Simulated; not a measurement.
All-electron atom: Hg I in [Xe] 4f14 5d9 6s2 6p1 (not the ground configuration).

Calculated with a radial shooting solver on a logarithmic mesh with Libxc functionals: scalar-relativistic Kohn-Sham, r2SCAN, spin-polarised, spherical densities, finite nucleus; open shells are filled with parallel spins first (spin-orbit coupling, left out, can overturn this in heavy ions); meta-GGA in the generalised Kohn-Sham scheme; Fermi nuclear charge, rms radius 5.4648 fm.

Energy parts (Ry):
total: -39239.7142
kinetic: 44025.6188
electron-nucleus: -97705.3418
Hartree: 15181.2250
exchange-correlation: -741.2162

Orbitals (lengths in bohr, moments of r in powers of bohr; r(max) is where P^2 peaks):
orbital  occ.  eigenvalue (Ry)   r(max)
1s up       1        -6118.432  0.01022
1s down     1        -6118.431  0.01022
2s up       1        -1086.897  0.05913
2s down     1        -1086.887  0.05913
2p up       3        -937.3103  0.04906
2p down     3        -937.3027  0.04906
3s up       1        -259.0792   0.1666
3s down     1        -259.0776   0.1666
3p up       3        -215.6695   0.1662
3p down     3        -215.6670   0.1662
3d up       5        -169.8582   0.1356
3d down     5        -169.8522   0.1356
4s up       1        -57.78635   0.3757
4s down     1        -57.77821   0.3757
4p up       3        -43.49233   0.3956
4p down     3        -43.48524   0.3956
4d up       5        -26.43172   0.4027
4d down     5        -26.42324   0.4028
5s up       1         -9.29205   0.8286
5s down     1         -9.24073   0.8278
4f up       7         -7.55458   0.3676
4f down     7         -7.54291   0.3676
5p up       3         -5.44374   0.9275
5p down     3         -5.38280   0.9264
5d up       5         -1.11206    1.150
5d down     4         -1.04291    1.148
6s up       1         -0.73353    2.136
6s down     1         -0.65791    2.132
6p up       1         -0.19881    2.936
6p down     0         -0.10446    2.863

The highest occupied level is 6p up at -2.705 eV. Spin moment in Bohr magnetons: 2. The electron density at the nucleus is 2.5e+06 e/bohr^3 (large components only). Summed over all electrons, <r^2> = 70.82 bohr^2, which gives a Langevin (diamagnetic) susceptibility term of -56.1 x 10^-6 cm^3/mol.

Time and hardware: the run behind this took 0.31 s of wall time on one thread (processor not recorded).
